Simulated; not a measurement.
The numbers below are computed, except where a source is named.
All-electron atom: Db3+ in [Rn] 5f14 6d2.

Code: a radial shooting solver on a logarithmic mesh with Libxc functionals. Model: Dirac Kohn-Sham, PBE, spin-unpolarised, spherical densities, finite nucleus; open shells fill j = l - 1/2 first; Fermi nuclear charge, rms radius 5.96 fm (estimated from 0.836 A^(1/3) + 0.57 fm).

Energy parts (Ry):
| part | energy |
|---|---|
| total | -79434.9838 |
| kinetic | 106240.6686 |
| electron-nucleus | -213195.7964 |
| Hartree | 28753.0583 |
| exchange-correlation | -1232.9142 |

Orbitals (lengths in bohr, moments of r in powers of bohr):
orbital  occ.  eigenvalue (Ry)       <r^4>  small-component weight
1s1/2       2        -11840.77   9.346e-08                1.75e-01
2s1/2       2        -2334.480  0.00001173                4.24e-02
2p1/2       2        -2266.826   6.344e-06                4.28e-02
2p3/2       4        -1710.332  0.00001576                3.38e-02
3s1/2       2        -614.7396   0.0004183                1.48e-02
3p1/2       2        -582.5067   0.0003433                1.49e-02
3p3/2       4        -449.9620   0.0006625                1.22e-02
3d3/2       4        -399.4257   0.0004048                1.21e-02
3d5/2       6        -375.0304   0.0004822                1.15e-02
4s1/2       2        -169.9153    0.007998                5.65e-03
4p1/2       2        -154.5540    0.007837                5.57e-03
4p3/2       4        -117.7962     0.01391                4.54e-03
4d3/2       4        -93.71576     0.01356                4.32e-03
4d5/2       6        -87.40171     0.01568                4.09e-03
4f5/2       6        -55.68914     0.01373                3.74e-03
4f7/2       8        -53.88607     0.01470                3.65e-03
5s1/2       2        -42.16374      0.1240                2.04e-03
5p1/2       2        -35.58997      0.1396                1.93e-03
5p3/2       4        -25.65877      0.2508                1.53e-03
5d3/2       4        -16.06218      0.3636                1.29e-03
5d5/2       6        -14.61501      0.4288                1.21e-03
6s1/2       2         -8.06222       2.726                5.22e-04
6p1/2       2         -5.96966       4.049                4.34e-04
6p3/2       4         -4.28575       8.690                2.95e-04
5f5/2       6         -3.78521       1.643                7.48e-04
5f7/2       8         -3.53961       1.873                7.12e-04
7s1/2       0         -2.07362       87.24                9.39e-05
6d3/2       2         -2.05754       34.64                1.48e-04
6d5/2       0         -1.93758       42.39                1.32e-04
7p1/2       0         -1.60778       155.1                7.13e-05
7p3/2       0         -1.36008       272.5                5.65e-05

The highest occupied level is 6d3/2 at -27.994 eV. The configuration is held as typed, so some empty levels lie below it. For comparison, the ionisation energy in NIST's Atomic Spectra Database is 33 eV (theoretical). In exact Kohn-Sham theory the highest level is minus the ionisation energy, but local and semilocal functionals leave it too shallow, through self-interaction and a potential that decays too fast; potentials with the right tail come closer. The electron density at the nucleus is 1.878e+07 e/bohr^3. The density falls to 0.001 e/bohr^3 at r = 3.56 bohr. Summed over all electrons, <r^2> = 49.98 bohr^2, which gives a Langevin (diamagnetic) susceptibility term of -39.6 x 10^-6 cm^3/mol.

Beside tabulated values, note that spin-unpolarised runs miss the spin-polarisation part of the exchange energy of open shells.

Time and hardware: the run behind this needed 0.16 s on one thread (processor not recorded).
